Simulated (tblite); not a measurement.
Species: C₆H₅BrOP₂.
Structure used (GFN2-xTB), in Å, numbered top down from 1:
```xyz
15
C6H5BrOP2 angstrom
C      2.5738    0.1528   -0.0915
C      1.4160   -0.5598    0.5313
O      1.6111   -1.4505    1.3393
C     -0.0097   -0.2591    0.2344
P     -0.9214   -1.3942    1.2514
C     -2.5707   -1.0329    0.8925
P     -3.3044    0.1159   -0.1673
C     -1.9192    0.8985   -0.8540
C     -0.5758    0.6728   -0.6233
Br     0.5329    1.8677   -1.6890
H      3.4877   -0.2783    0.3119
H      2.5699    0.0336   -1.1726
H      2.5478    1.2152    0.1405
H     -3.2765   -1.6499    1.4413
H     -2.1660    1.6762   -1.5667
```

Computed with GFN2-xTB (tblite): harmonic, unscaled wavenumbers at the GFN2-xTB geometry, gas phase. The method is semi-empirical: single wavenumbers can be off by several per cent or more. One conformer, not necessarily the lowest. The optimisation stopped once no atom felt more than 0.01 eV/Å.

Lowest wavenumbers of the output (negative numbers stand for imaginary wavenumbers):
```
mode    cm-1
  1     -59.4
  2      32.4
  3     122.1
  4     177.3
  5     224.3
  6     251.8
  7     256.2
  8     280.7
```

Task: Is this structure a minimum?

Result: Not by this Hessian. 1 mode is imaginary beyond 20i (59i cm⁻¹), so at this level the point lies at or near a first-order saddle. The curvature is small, so loose convergence or finite differences may be the whole cause.

Task: Which atoms move in the imaginary mode?

Result: 59i: O3 (ketone oxygen) 46 %, C1 (methyl carbon next to a carbonyl) 32 %. These are shares of the mass-weighted motion.

Task: What is the remedy?

Result: Step along that mode in both directions, optimise again with tighter thresholds and repeat the frequencies. The zero-point energy of this point (57.9 kcal/mol) counts the 38 real modes alone, and thermal corrections from it aren't those of a minimum.

Cost: the GFN2-xTB harmonic vibrations run behind this (15 atoms in its input) needed 1.3 s of wall time on one thread of Arm Neoverse N1, with a peak memory of 0.18 GiB. The host was shared with other jobs, which can slow a run.
